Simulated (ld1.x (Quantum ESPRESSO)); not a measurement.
# polonium, TM: configuration errors across variants

```json
{
 "Element": "polonium",
 "Generator": "ld1.x (Quantum ESPRESSO) 7.5",
 "Type": "norm-conserving Troullier–Martins (Kleinman–Bylander form)",
 "Functional": "PBEsol",
 "Relativity": "fully relativistic",
 "Frozen core": "[Xe] 4f14 5d10",
 "Valence charge": "6",
 "Reference configuration": "6s2 6p3 (charge +1)",
 "Partial waves": "6s (bound): rc 1.70 bohr; 6p (bound): rc 1.85 bohr",
 "Local potential": "all-electron potential smoothed inside 1.55 bohr (lloc = -2)",
 "Core correction": "none"
}
```

Open shells are filled in proportion to 2j + 1 (rel_dist='average').

All-electron excitation energies from the reference (eV): (1) 6s2 6p2 17.253; (2) 6s2 6p1 43.059; (3) 6s0 6p6 13.287; (4) 6s1 6p4 11.898; (5) 6s1 6p5 1.777.

Tests that are not counted but printed errors over 1 eV. “base”: 6s2 6p4 (solver errors, printed error -87.4 eV); 6s2 6p0 (solver errors, printed error -21.8 eV). “wave 6p (bound): rc 1.85 bohr becomes 6p (bound): rc 1.90 bohr”: 6s2 6p4 (solver errors, printed error -158 eV); 6s2 6p0 (solver errors, printed error -21.7 eV). “wave 6p (bound): rc 1.85 bohr becomes 6p (bound): rc 2.20 bohr”: 6s2 6p1 (solver errors, printed error -41.5 eV); 6s2 6p0 (solver errors, printed error -21.7 eV). “wave 6p (bound): rc 1.85 bohr becomes 6p (bound): rc 2.74 bohr”: 6s2 6p2 (solver errors, printed error -36.5 eV); 6s2 6p1 (solver errors, printed error -26.3 eV); 1 more.

1 further variants failed, have other tests or too few solved ones, and are left out.

A true bound ghost makes a file unfit for plane-wave use even where its test errors are small: the radial tests pick states by their node count and pass the ghost by. Where a test does run into it, the solver fails or the error is huge.

Errors AE − PS in meV (a dash: test not solved or not reliable):

| change | (1) | (2) | (3) | (4) | (5) | bound ghosts |
| --- | --- | --- | --- | --- | --- | --- |
| base | +199 | +722 | +48 | +197 | +35 | s, d |
| wave 6p (bound): rc 1.85 bohr becomes 6p (bound): rc 1.50 bohr | +34 | +233 | +363 | +94 | +87 | p3/2, s, d |
| wave 6p (bound): rc 1.85 bohr becomes 6p (bound): rc 1.90 bohr | +329 | +930 | +34 | +335 | +128 | s, d |
| wave 6p (bound): rc 1.85 bohr becomes 6p (bound): rc 2.20 bohr | +596 | – | +21 | +597 | +5.8 | s, d |
| wave 6p (bound): rc 1.85 bohr becomes 6p (bound): rc 2.74 bohr | – | – | +33 | +526 | +6.3 | s, d |

Problem. Give the same row for: wave 6p (bound): rc 1.85 bohr becomes 6p (bound): rc 2.46 bohr.

Solution. +581, –, +21, +581, +5.3; bound ghosts: s, d. Not counted: 6s2 6p1 (solver errors, printed error -50.5 eV); 6s2 6p0 (solver errors, printed error -21.7 eV).

Timing: 6 timed runs behind this needed 4.1 to 4.6 s of wall time each (median 4.3 s), on one thread (processor not recorded).
